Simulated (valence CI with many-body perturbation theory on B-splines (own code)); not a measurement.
# Missing levels of Lr32+

Method: configuration interaction combined with many-body perturbation theory (CI+MBPT): three valence electrons over a frozen Dirac-Fock core [Xe] 4f14, radial functions for each j: 7 s, 7 p, 8 d, 6 f, 4 g, 1 h, with the one-electron correlation potential Σ1, the two-electron term Σ2, the three-electron term Σ3, Breit, model QED; selected CI, second order for the rest, scaled by the run's own slope (own B-spline code, finite nucleus).

The last digits are not significant, and no measured levels were compared; by estimate large intervals hold to a few tenths of a per cent, small ones and those within an open d or f shell to about a per cent. The list stops below the first excitations out of the core.

| Level | E (cm⁻¹) |
| --- | --- |
| (5d3/2^3) J=3/2 | 0 |
| (5d3/2^2 5d5/2) J=5/2 [a] | ? |
| (5d3/2^2 5d5/2) J=3/2 | 182950 |
| (5d3/2^2 5d5/2) J=7/2 | ? |
| (5d3/2^2 5d5/2) J=9/2 | 195170 |
| (5d3/2^2 5d5/2) J=1/2 | 195210 |
| (5d3/2^2 5d5/2) J=5/2 [b] | 246380 |
| (5d3/2 5d5/2^2) J=7/2 [a] | 361980 |
| (5d3/2 5d5/2^2) J=9/2 | 373770 |
| (5d3/2 5d5/2^2) J=3/2 [a] | 382340 |
| (5d3/2 5d5/2^2) J=1/2 | ? |
| (5d3/2 5d5/2^2) J=5/2 [a] | ? |
| (5d3/2 5d5/2^2) J=11/2 | 395200 |
| (5d3/2 5d5/2^2) J=5/2 [b] | 411840 |
| (5d3/2 5d5/2^2) J=7/2 [b] | ? |
| (5d3/2 5d5/2^2) J=3/2 [b] | 456400 |
| (5d5/2^3) J=9/2 | 564460 |
| (5d5/2^3) J=3/2 | ? |
| (5d5/2^3) J=5/2 | 615050 |

Levels are named by their leading jj configuration (3d3/2^4 stands for four electrons in 3d with j = 3/2), which in mixed levels can hold well under half, so a name can repeat and another be missing. Letters in brackets count levels of one name in rising energy.

(1) The levels stand in rising order. What does the calculation give for the missing energies?

## Answers

(1) (5d3/2^2 5d5/2) J=5/2 [a] 170840; (5d3/2^2 5d5/2) J=7/2 194830; (5d3/2 5d5/2^2) J=1/2 388880; (5d3/2 5d5/2^2) J=5/2 [a] 390480; (5d3/2 5d5/2^2) J=7/2 [b] 412750; (5d5/2^3) J=3/2 591990.

Run time: the calculation behind this took 49 s on one thread of Intel Xeon at 2.3 GHz. The host was shared, so the time is rough.
